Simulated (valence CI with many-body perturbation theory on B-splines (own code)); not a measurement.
## Ladder of approximations for Pa⁵⁹⁺

Computed by configuration interaction combined with many-body perturbation theory (CI+MBPT): four valence electrons over a frozen Dirac-Fock core [Ar] 3d10, radial functions for each j: 11 s, 11 p, 9 d, 7 f, 5 g, 2 h, 1 i, with the one-electron correlation potential Σ1, the two-electron term Σ2, the three-electron term Σ3, Breit, model QED; selected CI, second order for the rest (own B-spline code, finite nucleus).

No measured spectrum was set against this ion. As an estimate, large intervals hold to a few tenths of a per cent, small ones and those within an open d or f shell to about a per cent.

Each rung adds one term. CI alone is the Dirac-Coulomb CI over the frozen core; QED comes last and gives the full result, which names the levels. Energies are above (4s^2 4p1/2^2) J=0 on the same rung, in eV.

Levels are named by their leading jj configuration (3d3/2^4 stands for four electrons in 3d with j = 3/2), which in mixed levels can hold well under half, so a name can repeat and another be missing. Letters in brackets count levels of one name in rising energy.

```tsv
Level	CI alone	+ Σ1	+ Σ2	+ Σ3	+ Breit	Full
(4s^2 4p1/2 4p3/2) J=1	289.72	290.19	290.53	290.55	287.34	287.52
(4s^2 4p1/2 4p3/2) J=2	295.57	296.04	296.31	296.32	293.01	293.19
(4s 4p1/2^2 4p3/2) J=2	434.12	434.41	434.78	434.82	433.93	431.26
(4s 4p1/2^2 4p3/2) J=1	454.19	454.47	454.18	454.20	453.27	450.68
(4s^2 4p1/2 4d3/2) J=2	505.82	505.93	506.07	506.11	502.30	501.77
(4s^2 4p1/2 4d3/2) J=1	532.72	532.85	531.76	531.76	528.16	527.53
(4s^2 4p1/2 4d5/2) J=2	580.52	580.82	580.28	580.30	575.53	575.12
(4s^2 4p1/2 4d5/2) J=3	581.85	582.16	581.78	581.80	576.83	576.45
(4s^2 4p3/2^2) J=2	589.67	590.60	591.20	591.22	584.79	585.13
(4s^2 4p3/2^2) J=0	602.05	602.98	603.42	603.42	597.11	597.46
(4s 4p1/2^2 4d3/2) J=1	651.72	651.66	651.72	651.79	650.56	647.16
(4s 4p1/2^2 4d3/2) J=2	657.21	657.15	657.17	657.22	655.88	652.50
(4s 4p1/2 4p3/2^2) J=2 [a]	717.71	718.46	719.32	719.38	715.35	712.87
(4s 4p1/2^2 4d5/2) J=3	722.84	722.96	722.59	722.65	720.11	716.90
(4s 4p1/2 4p3/2^2) J=3	730.45	731.20	731.81	731.86	727.59	725.13
(4s 4p1/2^2 4d5/2) J=2	733.80	733.92	733.36	733.38	731.00	727.75
(4s 4p1/2 4p3/2^2) J=0	737.80	738.54	739.16	739.19	735.19	732.77
(4s 4p1/2 4p3/2^2) J=1 [a]	748.99	749.74	749.81	749.83	745.72	743.28
(4s 4p1/2 4p3/2^2) J=2 [b]	751.02	751.77	751.68	751.71	747.42	745.06
(4s 4p1/2 4p3/2^2) J=1 [b]	753.18	753.93	753.54	753.56	749.54	747.04
(4s^2 4p1/2 4f5/2) J=3	812.28	812.52	812.13	812.07	806.51	805.97
(4s^2 4p3/2 4d3/2) J=2	818.40	819.00	818.41	818.42	811.65	811.13
(4s^2 4p3/2 4d3/2) J=3	820.47	821.06	820.73	820.74	813.69	813.32
(4s^2 4p3/2 4d3/2) J=0	820.71	821.31	820.84	820.87	814.17	813.72
(4s^2 4p3/2 4d3/2) J=1	820.90	821.50	820.99	821.01	814.18	813.74
(4s^2 4p1/2 4f5/2) J=2	820.57	820.81	820.35	820.24	814.85	814.31
(4s^2 4p1/2 4f7/2) J=3	836.26	836.63	836.09	836.00	829.92	829.42
(4s^2 4p1/2 4f7/2) J=4	836.65	837.03	836.65	836.55	830.22	829.76
(4s^2 4p3/2 4d5/2) J=4	864.56	865.33	865.74	865.79	857.67	857.47
(4s^2 4p3/2 4d5/2) J=2	872.10	872.87	872.90	872.94	864.94	864.70
(4s^2 4p3/2 4d5/2) J=3	889.02	889.79	889.04	889.03	881.01	880.77
```

How does the ionisation energy move along the ladder, and which term matters most?

CI alone 4083.4, + Σ1 4085.6, + Σ2 4086.1, + Σ3 4085.9, + Breit 4079.2, + QED 4078.9 eV. The largest step is Breit, -6.7 eV. NIST lists 4077 ± 7 eV (theoretical).

Time and hardware: the calculation behind this needed 3 min on one thread of Intel Xeon Platinum 8559C (Emerald Rapids). The host was shared, so the time is rough.
